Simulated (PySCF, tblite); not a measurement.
Computed geometry: GFN2-xTB, gas phase. One conformer each, none proved a minimum here. Atom numbers follow the mapped SMILES.

Question: Rank these C–F bonds from shortest to longest.
A. C6–F8 in `[CH3:1][CH2:2][PH:3][CH2:4][CH2:5][C:6]([F:7])([F:8])[F:9]` with C1–C2–P3–C4 -82°, C2–P3–C4–C5 177°, P3–C4–C5–C6 60°
B. C3–F4 in `[CH:1]#[C:2][C@:3]([F:4])([CH2:5][CH:6]=[O:7])[SiH2:8][OH:9]` with C2–C3–C5–C6 170°, C3–C5–C6–O7 89°, C2–C3–Si8–O9 116°, C3–Si8–O9–H 49°
C. C5–F6 in `[CH2:1]=[C:2]1[O:3][SiH2:4][C:5]([F:6])=[CH:7][C@@H:8]1[OH:9]` with C7–C8–O9–H 51°, C1–C2–O3–Si4 172°, C2–O3–Si4–C5 -32°, O3–Si4–C5–F6 -139°, C5–C7–C8–O9 55°

Answer: A (1.342 Å), C (1.352 Å), B (1.406 Å).

- 1.342 Å: drawn single, CF3 carbon to fluorine of a CF3 group
- 1.352 Å: drawn single, vinylic C–F carbon to vinyl fluorine
- 1.406 Å: drawn single, sp3 C–F carbon to alkyl fluorine

Question: Order these C–C–C angles, narrowest first.
A. C2–C4–C5 in `[CH3:1][C:2](=[O:3])[c:4]1[cH:5][o:6][c:7]([CH3:8])[p:9]1` with C1–C2–C4–C5 -179°
B. C2–C3–C4 in `[CH3:1][CH2:2][CH2:3][CH2:4][S:5][Si@H:6]([CH3:7])[Cl:8]` with C1–C2–C3–C4 180°, C2–C3–C4–S5 176°, C3–C4–S5–Si6 71°, C4–S5–Si6–C7 155°
C. C5–C6–C7 in `[O:1]=[P:2]1([CH2:3][SiH3:4])[CH2:5][CH2:6][CH2:7]1` with O1–P2–C3–Si4 -60°, O1–P2–C5–C6 -133°, P2–C5–C6–C7 18°, C5–C6–C7–P2 -18°, O1–P2–C7–C6 133°

Answer: C (98.1°), B (111.3°), A (123.1°).
